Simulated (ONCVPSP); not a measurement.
Scattering properties, ONCV potential for Tm (Z = 69)

| Property | Result |
| --- | --- |
| Element | Tm (Z = 69) |
| Generator | ONCVPSP 4.0.1 |
| Type | optimised norm-conserving Vanderbilt (ONCV) |
| Functional | PBE |
| Relativity | scalar-relativistic |
| Frozen core | [Kr] 4d10 |
| Valence charge | 23 |
| Reference configuration | 4f12 5s2 5p6 5d1 6s2 |
| Partial waves | 5s+6s: rc 1.90 bohr, ncon 3, nbas 7, qcut 6 1/bohr, 2 projectors; 5p: rc 2.35 bohr, ncon 4, nbas 8, qcut 5.1 1/bohr, 3 projectors, debl 3.5 Ha; 5d: rc 3.35 bohr, ncon 4, nbas 9, qcut 3.9 1/bohr, 2 projectors, debl 0.6 Ha; 4f: rc 1.05 bohr, ncon 3, nbas 8, qcut 18.3 1/bohr, 2 projectors, debl 0.8 Ha |
| Local potential | polynomial inside 1.00 bohr (lpopt 4, dvloc0 2 Ha) |
| Core correction | Teter function, fcfact 4.75, rcfact 1.7 |

The phase is arctan(r·R′/R) of the radial function R(r), unwrapped; energies in Ha, scanned from -4 to 5 Ha. A pole is an energy at which the radial function vanishes at the test radius. The pseudo phase is shifted by a multiple of π to meet the all-electron one at the reference energy, and phase errors are pseudo minus all-electron; the curves can meet again beyond the range given. Levels narrower than the energy grid can be missing from the lists of poles.

For each channel, where are the poles, and over which energies does the pseudopotential scatter like the atom?

| channel | radius (bohr) | reference energy (Ha) | poles, all-electron | poles, pseudo | unbroken range about the reference energy with phases within 0.05 rad | phase error 1 Ha above the reference energy (rad) |
| --- | --- | --- | --- | --- | --- | --- |
| s | 1.93 | -0.17 | -1.75 | -1.75, 2.87 | below 2.5 | -0.006 |
| p | 2.39 | -1.12 | -0.92, 3.33 | -0.92, 3.33 | the whole range | -0.000 |
| d | 3.40 | -0.07 | 0.11, 1.90, 4.87 | 0.11, 1.98 | below 2.5 | +0.005 |
| f | 1.07 | -0.35 | 0.83 | 0.83 | the whole range | -0.000 |

Note: no bound ghost flagged; GHOST(+) flagged for s at 77.9 eV, d at 199.3 eV.

Phases in the d channel:

```
E (Ha)  all-electron  pseudo
 -3.98         1.454   1.454
 -3.50         1.445   1.445
 -3.02         1.434   1.434
 -2.54         1.419   1.419
 -2.06         1.399   1.399
 -1.58         1.369   1.369
 -1.10         1.316   1.316
 -0.62         1.179   1.180
 -0.14        -0.617  -0.616
  0.34        -1.836  -1.836
  0.82        -3.818  -3.813
  1.30        -4.550  -4.544
  1.78        -4.689  -4.678
  2.26        -4.785  -4.756
  2.74        -4.962  -4.843
  3.22        -6.955  -5.040
  3.70        -7.681  -6.611
  4.18        -7.785  -7.581
  4.66        -7.836  -7.722
```

Timing: the ONCVPSP run behind this needed 7.5 s of wall time on one thread (processor not recorded).
